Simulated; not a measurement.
Values are calculated unless marked as measured or tabulated.
Os4+, 72 electrons, occupied as [Kr] 4d10 4f14 5s2 5p5 5d5 (not the ground configuration).

Code: a radial shooting solver on a logarithmic mesh with Libxc functionals. Model: scalar-relativistic Kohn-Sham, exchange-only LDA, spin-polarised, spherical densities, finite nucleus; open shells are filled with parallel spins first (spin-orbit coupling, left out, can overturn this in heavy ions); Fermi nuclear charge, rms radius 5.4126 fm.

Energy parts (hartree):
| part | energy |
|---|---|
| total | -17228.1576 |
| kinetic | 19088.9638 |
| electron-nucleus | -42585.3114 |
| Hartree | 6587.4399 |
| exchange | -319.2498 |

Orbitals (lengths in bohr, moments of r in powers of bohr; <r^-3> diverges for s and p1/2; r(90%) holds 90 % of the orbital's charge):
orbital	occ.	eigenvalue (hartree)	<r^4>	<r^2>	r(90%)	<r^-3>
1s up	1	-2713.269	5.135e-07	0.0004341	0.0324	-
1s down	1	-2713.264	5.135e-07	0.0004341	0.0324	-
2s up	1	-474.0482	0.00007643	0.006651	0.116	-
2s down	1	-474.0324	0.00007643	0.006651	0.116	-
2p up	3	-413.3002	0.00006069	0.005535	0.110	21880
2p down	3	-413.2856	0.00006068	0.005535	0.110	21880
3s up	1	-111.6224	0.002793	0.04307	0.285	-
3s down	1	-111.6135	0.002793	0.04307	0.285	-
3p up	3	-93.77716	0.003025	0.04393	0.291	4928
3p down	3	-93.76751	0.003024	0.04393	0.291	4928
3d up	5	-73.76685	0.002329	0.03639	0.273	625.6
3d down	5	-73.75411	0.002329	0.03639	0.273	625.6
4s up	1	-24.89695	0.06446	0.2109	0.620	-
4s down	1	-24.87792	0.06436	0.2108	0.620	-
4p up	3	-19.03941	0.08605	0.2405	0.668	1164
4p down	3	-19.01937	0.08574	0.2402	0.667	1164
4d up	5	-11.75604	0.1235	0.2774	0.733	127.4
4d down	5	-11.73117	0.1222	0.2765	0.731	127.6
5s up	1	-5.12274	1.813	1.119	1.43	-
5s down	1	-4.96573	1.749	1.099	1.41	-
4f up	7	-3.65819	0.3171	0.3818	0.910	22.92
4f down	7	-3.61701	0.2947	0.3716	0.895	23.20
5p up	3	-3.60549	3.262	1.481	1.66	188.4
5p down	2	-3.41860	3.161	1.455	1.64	195.2
5d up	5	-1.84652	11.03	2.634	2.26	12.92
5d down	0	-1.63385	11.78	2.681	2.29	13.13

The highest occupied level is 5d up at -50.246 eV. The spin density at the nucleus is -36.32 e/bohr^3 (1s -1.90, 2s -1.83, 3s 0.27, 4s 0.89, 5s -33.75). Summed over all electrons, <r^2> = 33.41 bohr^2, which gives a Langevin (diamagnetic) susceptibility term of -26.5 x 10^-6 cm^3/mol. Spin moment in Bohr magnetons: 6. The density falls to 0.001 e/bohr^3 at r = 3.20 bohr. The electron density at the nucleus is 1.782e+06 e/bohr^3 (large components only).

The run behind this took 0.25 s (wall time) on one thread (processor not recorded).
